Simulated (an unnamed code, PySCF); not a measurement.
C6H6O, SMILES C=C=C1C=COC1. Atoms are numbered in the order given.

```xyz
13

C     -0.0035     2.9734     0.0000
C      0.0352     1.6647     0.0000
C      0.0617     0.3469     0.0000
C      1.2111    -0.5635     0.0000
C      0.7265    -1.8211     0.0000
O     -0.6247    -1.9157     0.0000
C     -1.1571    -0.5774     0.0000
H     -0.0185     3.5524    -0.9332
H     -0.0185     3.5524     0.9332
H      2.2563    -0.2664     0.0000
H      1.2559    -2.7743     0.0000
H     -1.7872    -0.4508     0.8953
H     -1.7872    -0.4508    -0.8953
```

Geometry: B3LYP-D3(BJ)/def2-SVP. The structure was generated by enumeration, and PubChem lists no compound with its InChIKey, so it may never have been made. One conformer was computed; it need not be the lowest.

Two levels are set side by side: PBE-D3(BJ)/def2-SVP (unnamed code) and B3LYP-D3(BJ)/def2-SVP (unnamed code). Each level has its own optimised geometry; the coordinates shown are those of the second. Frequencies come from the Hessian of PySCF at each geometry. Differences are taken from unrounded values.

```csv
quantity,B3LYP-D3(BJ),PBE-D3(BJ),PBE-D3(BJ) minus B3LYP-D3(BJ)
mean bond length (Å),1.257,1.264,0.007
bond C1–C2 (Å),1.309,1.316,0.007
bond C2–C3 (Å),1.318,1.328,0.010
bond C3–C4 (Å),1.466,1.465,-0.002
bond C3–C7 (Å),1.530,1.531,0.002
bond C4–C5 (Å),1.348,1.359,0.011
bond C5–O6 (Å),1.355,1.359,0.004
bond O6–C7 (Å),1.440,1.447,0.007
bond C1–H8 (Å),1.098,1.107,0.008
bond C1–H9 (Å),1.098,1.107,0.008
bond C4–H10 (Å),1.087,1.094,0.008
bond C5–H11 (Å),1.090,1.098,0.008
bond C7–H12 (Å),1.102,1.111,0.009
bond C7–H13 (Å),1.102,1.111,0.009
highest harmonic wavenumber (cm⁻¹),3269,3207,-62
mean harmonic wavenumber (cm⁻¹),1350,1312,-39
zero-point energy (kcal/mol),63.71,61.89,-1.82
```

GGA bonds tend to be longer and softer than those of functionals with exact exchange. Differences between two approximate levels are no errors against the true value.
